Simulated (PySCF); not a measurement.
## Spinor energies of Cf⁸⁸⁺ (californium, charge +88)

Start: [Ne]. Calculated with PySCF 2.14 in an even-tempered Gaussian basis (16 s from 90 bohr⁻², ratio 2.4; 14 p from 120 bohr⁻², ratio 2.4; 5 d from 400 bohr⁻², ratio 2.6; 4 f from 590 bohr⁻², ratio 2.6): generalised Hartree-Fock with the X2C-1e Hamiltonian and a Gaussian nucleus; one run each with spin-orbit coupling (SO) switched off, then screened by Boettger's factors.

```csv
spinor shell,electrons,"ε, spin-free (eV)","ε, screened SO (eV)",weight of nominal j (screened SO),"rms radius, screened SO (bohr)"
1s1/2,2,-145517.0,-145428.7,1.000,0.0138
2s1/2,2,-35272.5,-35250.0,1.000,0.0553
2p1/2,2,-30423.8,-34488.7,1.000,0.0459
```

(1) Where does 2p3/2 lie, and what is the 2p spin-orbit splitting (screened SO)?

```json
{"quantity": "E (hartree)", "spin-free": "-20987.24335", "screened SO": "-21089.98013"}
{"quantity": "M_J", "spin-free": "0", "screened SO": "0"}
{"quantity": "⟨J²⟩", "spin-free": "0.000", "screened SO": "0.000"}
{"quantity": "⟨L²⟩", "spin-free": "0.000", "screened SO": "0.132"}
{"quantity": "⟨S²⟩", "spin-free": "0.000", "screened SO": "0.132"}
```

Breit and QED terms are absent; they matter most for the inner s and p1/2 levels.

Densities and radii are taken from the X2C orbitals without a picture-change correction, which distorts them close to the nucleus.

Without spin-orbit coupling the j labels of p, d and f shells carry no meaning; the spin-free column gives the mean over the occupied spinors of each nl shell.

## Answers

(1) At -29068.3 eV, 5420.4 eV above 2p1/2.
